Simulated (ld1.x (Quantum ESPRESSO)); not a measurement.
# PBE PAW dataset for polonium (Po), fully relativistic all-electron reference.

| Property | Result |
| --- | --- |
| Element | polonium (Po) |
| Generator | ld1.x (Quantum ESPRESSO) 7.5 |
| Type | PAW |
| Functional | PBE |
| Relativity | fully relativistic |
| Frozen core | [Xe] 4f14 |
| Valence charge | 16 |
| Reference configuration | 5d10 6s1 6p5 |
| Partial waves | 6s (bound): rcut 1.25, rcutus 1.50 bohr; 6s channel at -0.4 Ry: rcut 1.25, rcutus 1.50 bohr; 6p (bound): rcut 1.50, rcutus 1.90 bohr; 6p channel at 2.1 Ry: rcut 1.50, rcutus 1.90 bohr; 5d (bound): rcut 0.85, rcutus 1.20 bohr; 5d channel at -1.95 Ry: rcut 0.85, rcutus 1.20 bohr |
| Local potential | all-electron potential smoothed inside 1.85 bohr (lloc = -1) |
| Core correction | a·sin(br)/r model core, default radius (ld1.x builds one for every PAW set, though the input has nlcc=.false.) |
| Augmentation charge | PSQ, radius 0.60 bohr |

Open shells are filled in proportion to 2j + 1 (rel_dist='average').

All-electron outer shells of the reference configuration (PBE, scalar-relativistic, ld1.x):

```csv
shell,level (eV),outermost node (bohr),outermost maximum (bohr)
5s,-173.62,0.43,0.76
5p,-107.88,0.47,0.83
5d,-34.80,0.50,0.99
6s,-17.89,0.96,1.77
6p,-6.26,1.10,2.27
```

(1) Does the generator finish with these settings?

Results:

(1) No. ld1.x (Quantum ESPRESSO) 7.5 stopped with "new_paw_hamiltonian: negative rho": the spherical valence density built from the smooth waves and the augmentation charge turned negative at some radius.

The run behind this lasted 0.87 s of wall time on one thread (processor not recorded).
